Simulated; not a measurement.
Values are calculated unless marked as measured or tabulated.
Q: The thorium ion Th3+, 87 electrons, occupied as [Rn] 5f1. Level of theory: Dirac Kohn-Sham, exchange-only PBE, spin-unpolarised, spherical densities, finite nucleus; open shells fill j = l - 1/2 first; Fermi nuclear charge, rms radius 5.7848 fm (a radial shooting solver on a logarithmic mesh with Libxc functionals). Some entries of the table are withheld. Estimate them.

orbital,occ.,eigenvalue (eV),r(max) (bohr)
1s1/2,2,-109682.6,0.008453
2s1/2,2,-20332.14,0.05021
2p1/2,2,-19610.40,0.03601
2p3/2,4,-16177.65,0.04469
3s1/2,2,-5106.609,0.1416
3p1/2,2,-4774.645,0.1311
3p3/2,4,-3988.466,0.1484
3d3/2,4,-3451.688,0.1144
3d5/2,6,-3290.300,0.1190
4s1/2,2,-1295.298,0.3156
4p1/2,2,-1146.015,0.3116
4p3/2,4,-943.4083,0.3455
4d3/2,4,-702.5579,0.3337
4d5/2,6,-665.0735,0.3436
4f5/2,6,(1),(2)
4f7/2,8,(3),(4)
5s1/2,2,-297.6227,0.6612
5p1/2,2,(5),0.6821
5p3/2,4,(6),0.7541
5d3/2,4,-110.9089,0.8226
5d5/2,6,-104.1296,0.8468
6s1/2,2,-63.4331,1.423
6p1/2,2,(7),1.559
6p3/2,4,(8),1.746
5f5/2,1,-21.5721,(9)
5f7/2,0,-20.9519,(10)

A: 
(1) 4f5/2 eigenvalue (eV): -349.1131
(2) 4f5/2 r(max) (bohr): 0.2942
(3) 4f7/2 eigenvalue (eV): -339.5588
(4) 4f7/2 r(max) (bohr): 0.2985
(5) 5p1/2 eigenvalue (eV): -240.7048
(6) 5p3/2 eigenvalue (eV): -194.3601
(7) 6p1/2 eigenvalue (eV): -47.2322
(8) 6p3/2 eigenvalue (eV): -39.5559
(9) 5f5/2 r(max) (bohr): 1.161
(10) 5f7/2 r(max) (bohr): 1.185

The calculation behind this took 0.14 s on one thread (processor not recorded).
